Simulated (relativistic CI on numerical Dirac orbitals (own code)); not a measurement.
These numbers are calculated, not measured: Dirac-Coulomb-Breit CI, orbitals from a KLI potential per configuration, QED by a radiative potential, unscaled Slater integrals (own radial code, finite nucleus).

The strongest absorption lines from the ground level of an ion, among the configurations computed and to levels below about 933 eV (vacuum wavelength in nm, gf): 1.3302 (0.089), 1.3416 (0.0006), 1.3421 (0.00031), 1.3594 (0.00052), 1.3607 (0.00027), 1.3687 (0.00026), 1.3796 (0.0027), 2.4768 (2.5).

Question: Which ion is it?
A. Mt⁵⁰⁺
B. Db⁴⁶⁺
C. Md⁴²⁺
D. Mt⁵²⁺

Answer: A. Mt⁵⁰⁺ has 59 electrons and the ground level 4s2 4p6 4d10 4f13 2F°_7/2; the strongest line goes to 4s2 4p6 4d9 4f14 2D_5/2. The pattern of lines fixes the number of electrons, and along that sequence the line energies rise steadily with the charge (about as its square where n changes within one kind of shell, about linearly where n is kept but much faster in heavy ions where fine structure, which grows about as Z⁴, sets the gap, and irregularly where shells cross), which fixes Z. Configurations outside the model, such as inner-shell arrays, can give stronger lines. At this charge energies of transitions that change n are usually good to better than 1 %, and those within a shell (Δn = 0) to a few per cent.

LS names give the leading component of a level, which can be under half, so a name can repeat, a term be missing and a line seem to break the LS rules.

Timing: the run behind this took 2 s (wall time) on one thread (processor not recorded).
